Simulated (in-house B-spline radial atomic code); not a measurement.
# Ionising U³⁺ with different functionals

Computed with an all-electron radial atomic-structure program (B-spline basis): four-component Dirac-Coulomb Hamiltonian, Fermi nucleus of rms radius 5.8571 fm, spin-restricted, spherical fractional occupations for the functionals. The ionisation energy is the difference of two self-consistent energies, [Rn] 5f3 → [Rn] 5f2, without Breit or QED terms; ε is the level of the shell that loses the electron (mean over j). The electron is taken from both j subshells in proportion to 2j + 1, so the result is a j average, not the step between ground levels.

Hybrids are left out here: with spherical fractional occupations of an open shell their exact exchange keeps a self-interaction that integer-occupation calculations don't have.

| method | rung | ΔSCF (eV) | -ε(5f) (eV) |
| --- | --- | --- | --- |
| LDA VWN5 | LDA | 32.66 | 25.78 |
| relativistic LDA | LDA | 32.82 | 25.92 |
| LDA PW92 | LDA | ? | ? |
| LDA exchange-only | LDA | 31.00 | 24.17 |
| PBE | GGA | 32.40 | 25.52 |
| PBEsol | GGA | 32.44 | 25.56 |
| BLYP | GGA | 32.18 | 25.32 |
| RPBE | GGA | 32.35 | 25.48 |
| PW91 | GGA | 32.47 | 25.59 |
| BP86 | GGA | 32.49 | 25.61 |
| AM05 | GGA | 32.46 | 25.56 |
| OLYP | GGA | ? | ? |

Question: What does LDA PW92 give?

Answer: ΔSCF 32.66 eV, and -ε(5f) = 25.77 eV.

Question: What does OLYP give?

Answer: ΔSCF 32.65 eV, and -ε(5f) = 25.72 eV.

Question: How do they compare with the NIST value?

Answer: NIST lists 37 eV ± 1 (measured, ground level to ground level). Errors run from -5.70 to -3.88 eV. The correlated functionals all miss on the same side by more than they spread, so the cause is common to them (Breit-QED terms, spin polarisation, the choice among j levels, multiplet and fine-structure energies, or a listed next ion that isn't the cheapest removal here) and closeness doesn't rank the functionals.

Cost: 12 timed runs behind this took 3 to 3.3 s of wall time each (median 3.1 s), on one thread (processor not recorded).
